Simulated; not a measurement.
Starting geometry of a relaxation: Cl2H4OSi2 (intended: SMILES [SiH3]O[SiH](Cl)Cl), torsions set: Si1-O2-Si3-Cl4 = 180 deg, H6-Si1-O2-Si3 = 60 deg.

```xyz
9

Si    -1.3828    -0.4291     0.0711
O     -0.0769     0.0010     1.1104
Si     1.2984     0.3319     0.1198
Cl     2.9734     0.8725     1.2644
Cl     0.8874     1.8027    -1.3209
H     -1.0463    -1.6203    -0.7237
H     -1.7367     0.6920    -0.8131
H     -2.5588    -0.7484     0.8936
H      1.6422    -0.9022    -0.6016
```
Charge 0, spin multiplicity 1.

Q: Describe the outcome of relaxing it with B3LYP (VWN5)/def2-TZVP, restricted as run.

A: After 33 energy evaluations the energy has fallen by 15.4 kcal/mol and the intended bonds are there. The end point (C1): minimum. The set torsions now read 59, 176°.

Final geometry:
```xyz
9

Si    -1.5578    -0.4848     0.0388
O      0.0773    -0.4214    -0.1833
Si     1.5206     0.2861    -0.1124
Cl     1.9719     0.7873     1.8276
Cl     1.5303     1.9955    -1.2504
H     -2.0300    -1.7704    -0.5147
H     -2.1985     0.6427    -0.6721
H     -1.8623    -0.4095     1.4840
H      2.5485    -0.6254    -0.6176
```

Bonds are judged by distance (1.2 times the sum of covalent radii, 1.32 for bridging hydrogen, 1.5 where pieces are held stiffly; atoms across a flat four-ring of two O, N, S or halogen bridges, and doubly bridged s-block atoms, are not joined).
